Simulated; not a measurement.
The numbers below are computed, except where a source is named.
Es4+, configuration [Rn] 5f9 (the NIST ground configuration).

Code: a radial shooting solver on a logarithmic mesh with Libxc functionals. Model: Dirac Kohn-Sham, HCTH/407, spin-unpolarised, spherical densities, finite nucleus; open shells fill j = l - 1/2 first; Fermi nuclear charge, rms radius 5.85 fm (estimated from 0.836 A^(1/3) + 0.57 fm).

Energy parts (hartree):
part                       energy
total                 -33983.1098
kinetic                43419.1105
electron-nucleus      -89230.2738
Hartree                12393.4265
exchange-correlation    -565.3731

Orbitals (lengths in bohr, moments of r in powers of bohr):
| orbital | occ. | eigenvalue (hartree) | <r^2> | <r^4> | <r> | small-component weight |
|---|---|---|---|---|---|---|
| 1s1/2 | 2 | -5093.516 | 0.0002117 | 1.317e-07 | 0.01221 | 1.51e-01 |
| 2s1/2 | 2 | -980.8865 | 0.003076 | 0.00001714 | 0.05033 | 3.62e-02 |
| 2p1/2 | 2 | -949.9948 | 0.002077 | 9.521e-06 | 0.04025 | 3.65e-02 |
| 2p3/2 | 4 | -746.1336 | 0.003232 | 0.00002058 | 0.05147 | 2.98e-02 |
| 3s1/2 | 2 | -254.7245 | 0.01996 | 0.0006080 | 0.1315 | 1.26e-02 |
| 3p1/2 | 2 | -240.2495 | 0.01775 | 0.0005063 | 0.1228 | 1.26e-02 |
| 3p3/2 | 4 | -192.3580 | 0.02378 | 0.0008855 | 0.1429 | 1.06e-02 |
| 3d3/2 | 4 | -169.4400 | 0.01766 | 0.0005488 | 0.1227 | 1.05e-02 |
| 3d5/2 | 6 | -160.1501 | 0.01924 | 0.0006405 | 0.1284 | 1.00e-02 |
| 4s1/2 | 2 | -68.89663 | 0.09110 | 0.01188 | 0.2838 | 4.70e-03 |
| 4p1/2 | 2 | -62.15149 | 0.08985 | 0.01182 | 0.2807 | 4.61e-03 |
| 4p3/2 | 4 | -49.18832 | 0.1157 | 0.01942 | 0.3191 | 3.85e-03 |
| 4d3/2 | 4 | -38.48565 | 0.1128 | 0.01947 | 0.3129 | 3.64e-03 |
| 4d5/2 | 6 | -36.16656 | 0.1206 | 0.02220 | 0.3239 | 3.46e-03 |
| 4f5/2 | 6 | -22.04274 | 0.1096 | 0.02087 | 0.3070 | 3.12e-03 |
| 4f7/2 | 8 | -21.40144 | 0.1133 | 0.02221 | 0.3123 | 3.05e-03 |
| 5s1/2 | 2 | -17.11893 | 0.3735 | 0.1947 | 0.5778 | 1.63e-03 |
| 5p1/2 | 2 | -14.33721 | 0.3979 | 0.2248 | 0.5951 | 1.53e-03 |
| 5p3/2 | 4 | -10.99497 | 0.5122 | 0.3730 | 0.6755 | 1.24e-03 |
| 5d3/2 | 4 | -6.90123 | 0.6185 | 0.5715 | 0.7382 | 1.03e-03 |
| 5d5/2 | 6 | -6.40128 | 0.6648 | 0.6616 | 0.7653 | 9.66e-04 |
| 6s1/2 | 2 | -3.76845 | 1.732 | 4.249 | 1.247 | 4.15e-04 |
| 6p1/2 | 2 | -2.90505 | 2.086 | 6.305 | 1.365 | 3.44e-04 |
| 6p3/2 | 4 | -2.31812 | 2.804 | 11.40 | 1.584 | 2.56e-04 |
| 5f5/2 | 6 | -1.90273 | 1.272 | 3.019 | 1.034 | 5.49e-04 |
| 5f7/2 | 3 | -1.82734 | 1.337 | 3.355 | 1.059 | 5.26e-04 |

The highest occupied level is 5f7/2 at -49.724 eV. The electron density at the nucleus is 1.119e+07 e/bohr^3. The density falls to 0.001 e/bohr^3 at r = 3.19 bohr. Summed over all electrons, <r^2> = 44.49 bohr^2, which gives a Langevin (diamagnetic) susceptibility term of -35.2 x 10^-6 cm^3/mol. For comparison, the ionisation energy in NIST's Atomic Spectra Database is 54 eV (theoretical). In exact Kohn-Sham theory the highest level is minus the ionisation energy, but local and semilocal functionals leave it too shallow, through self-interaction and a potential that decays too fast; potentials with the right tail come closer.

Beside tabulated values, note that spin-unpolarised runs miss the spin-polarisation part of the exchange energy of open shells.

Timing: the run behind this needed 0.22 s on one thread (processor not recorded).
